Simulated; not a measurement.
Task: The mean radii <r> (bohr) of the occupied orbitals of an atom or ion are listed with their occupations. Calculated with a radial shooting solver on a logarithmic mesh with Libxc functionals: scalar-relativistic Kohn-Sham, LDA (Slater exchange, Perdew-Wang correlation), spin-polarised, spherical densities, finite nucleus; Fermi nuclear charge, rms radius of each element as measured or else 0.836 A^(1/3) + 0.57 fm.

orbital  occ.       <r>
1s up       1  0.009816
1s down     1  0.009816
2s up       1   0.04122
2s down     1   0.04122
2p up       3   0.04157
2p down     3   0.04157
3s up       1    0.1076
3s down     1    0.1076
3p up       3    0.1173
3p down     3    0.1173
3d up       5    0.1083
3d down     5    0.1083
4s up       1    0.2296
4s down     1    0.2296
4p up       3    0.2579
4p down     3    0.2579
4d up       5    0.2664
4d down     5    0.2663
4f up       7    0.2528
4f down     7    0.2528
5s up       1    0.4528
5s down     1    0.4528
5p up       3    0.5244
5p down     3    0.5243
5d up       5    0.5918
5d down     5    0.5913
6s up       1    0.9209
6s down     1    0.9178
5f up       7    0.7057
5f down     7    0.7028
6p up       3     1.134
6p down     2     1.131
6d up       5     1.461
6d down     2     1.468

Name the element and its charge. Open shells, if any, are filled with parallel spins first.

Result: Z = 112, copernicium, charge +6: Cn6+ in [Hg] 5f14 6p5 6d7. The 1s radius gives Z: for a bare nucleus <r> = (2 gamma + 1)/(2Z) with gamma = sqrt(1 - (Z/c)^2), 0.009609 bohr for Z = 112, and screening makes it slightly larger (0.009816 here). The occupations add up to 106, and the charge is Z minus that.

The calculation behind this took 0.36 s on one thread (processor not recorded).
